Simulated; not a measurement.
Reaction (ligand exchange at the Si–O bond): `[SiH3]O[SiH3]` + `CSBO` → `CSBO[SiH3]` + `O[SiH3]`

Gas-phase electronic energies from the program, PBE0-D4/def2-TZVP geometries. CCSD(T)/CBS is the MP2 limit (def2-TZVPP, def2-QZVPP) plus CCSD(T) − MP2 in def2-TZVPP, frozen cores. Functionals use def2-TZVPP. Each species was taken in one conformer, which may not be the lowest.

```
           level  ΔE (kJ/mol)
            BLYP         17.5
           BHLYP         19.9
CCSD(T)/def2-SVP         22.4
  CCSD/CBS(def2)         16.6
```

What does CCSD(T)/CBS give? (An estimate is asked.)

The calculation gave: +15.1 kJ/mol. The listed levels differ from it by 2.4, 4.8, 7.3, 1.5 kJ/mol.

Largest T1 diagnostic among the species: 0.013.

Leaving LDA and LC-ωPBE aside and taking each functional with its dispersion term where it has one, the values, not all of them listed here, spread over 4.8 kJ/mol, from revPBE-D4 to BHLYP-D4. At CCSD(T), def2-SVP lies +7.3 kJ/mol from the extrapolated value and def2-TZVPP +0.9 kJ/mol.

CCSD(T)/CBS has its own doubt, a few kJ/mol and more with outer-core shells, so smaller differences from it don't rank the levels.

Wall times of runs on species here (6 to 12 atoms): revPBE-D4/def2-TZVPP single point (4 runs), 0.8 to 2.3 s each; PBE0-D4/def2-TZVP vibrational analysis (4 runs), 22 s to 2.8 min each. They ran on 2 to 4 threads of Arm Neoverse V1 or Arm Neoverse V2 (where recorded). Some hosts were shared, so the times are rough. The program was a development build.
